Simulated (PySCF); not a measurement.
Isomers of CH4BN. All species are isolated molecules in the gas phase. One relaxed conformer stands for each flexible species; it need not be the lowest. Strings in code marks are SMILES. All members: neutral, multiplicity 1. Level: PBE-D3(BJ)/def2-TZVP // PBE0-D3(BJ)/def2-TZVP (PySCF). Delta-SCF ions had no search for a lower state.  The removal energy is E(N − 1 electrons) − E(N electrons) at the parent's geometry; ε(HOMO) is measured against the vacuum level.

```
species                            −ε(HOMO) (eV)  vertical ionisation energy (Delta-SCF) (eV)
---------------------------------  -------------  -------------------------------------------
`[H]/B=C/N` (B–C–N–H torsion 18°)           4.23                                         7.61
`C=BN` (linear C–B–N)                       4.88                                         8.38
`[H]/N=C\B` (H–B–C–N torsion 88°)           6.07                                         9.77
`B=NC`                                      6.50                                        10.17
`BN=C` (linear B–N–C)                       6.64                                     withheld
`CB=N`                                      6.67                                        10.57
```

**Question.** Fit vertical ionisation energy (Delta-SCF) = a + b·x to the 5 complete rows by least squares, with x = −ε(HOMO) in eV. Give a, b and the rms residual, and predict the withheld value.

**Answer.** Means of the 5 rows: x̄ = 5.67, ȳ = 9.3 eV. Σ(x − x̄)² = 4.5466 and Σ(x − x̄)(y − ȳ) = 5.3405, so b = 1.175 and a = ȳ − b·x̄ = 2.638 eV. The rms residual is 0.064 eV. At x = 6.64 the line gives 10.44 eV. The run for `BN=C` (linear B–N–C) gave 10.22 eV, so the line is off by 0.22 eV, more than twice the rms residual.

Codes: PySCF.
